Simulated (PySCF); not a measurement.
Compounds:

A. `[C@@H]1(F)[C@]2([C@H](C)C2)[C@@H](F)CO1`
B. SMILES C/C=N\[SiH2]N(C)[SiH3]
C. SMILES C=C(C)[C@@H]1[SiH2]C=C[SiH2][C@H]1F

Spectrum 1. $^{13}$C{$^{1}$H} NMR (computed): δ 156.5 (CH), 153.1 (CH), 151.5 (C), 119.0 (CH2), 86.4 (CH), 43.5 (CH), 21.5 (CH3).

Spectrum 2. $^{13}$C{$^{1}$H} NMR (computed): δ 124.6 (CH), 95.7 (CH), 80.1 (CH2), 41.0 (C), 18.6 (CH2), 17.6 (CH3), 17.4 (CH).

Spectrum 3. $^{13}$C{$^{1}$H} NMR (computed): δ 177.0 (CH), 33.2 (CH3), 31.4 (CH3).

PySCF 2.14.0 with density-fitted response routines calculation with σ from GIAO-PBE0/pcSseg-1 and geometry from GFN2-xTB; one conformer, rapidly exchanging positions averaged, in vacuum, no relativistic terms.

References, each an isolated molecule treated in the same way: $^{13}$C (σ = 186.93 ppm) against TMS. Splittings of carbon signals by F and P are missing where no couplings were computed. Shifts are as computed. Against solution values, carbons near 30 ppm lie about +3 ppm off and those near 130 ppm about +5 ppm. Of 1309 compounds with measured shifts, 239 miss one by over three times the rms of a fit or turn the order of signals round; such compounds aren't used in these exercises.

**Question.** Which spectrum belongs to which compound?

**Answer.** 1–C, 2–A, 3–B.

- Spectrum 1 (C): 7 $^{13}$C signals; δC 156.5 is an alkene CH; δC 153.1 is an alkene CH.
- Spectrum 2 (A): 7 $^{13}$C signals; δC 124.6 is an sp3 CH bonded to F and O; δC 95.7 is an sp3 CH bonded to F.
- Spectrum 3 (B): 3 $^{13}$C signals; δC 33.2 is a methyl carbon bonded to N; δC 31.4 is a methyl carbon.

Timing: 3 timed runs behind this (PBE0/pcSseg-1 NMR shielding; inputs of 19 to 23 atoms) needed 58 s to 3.5 min of wall time each, on one thread of Arm Neoverse N1 or Intel Xeon at 2.5 GHz. The hosts were shared, so the times are rough.
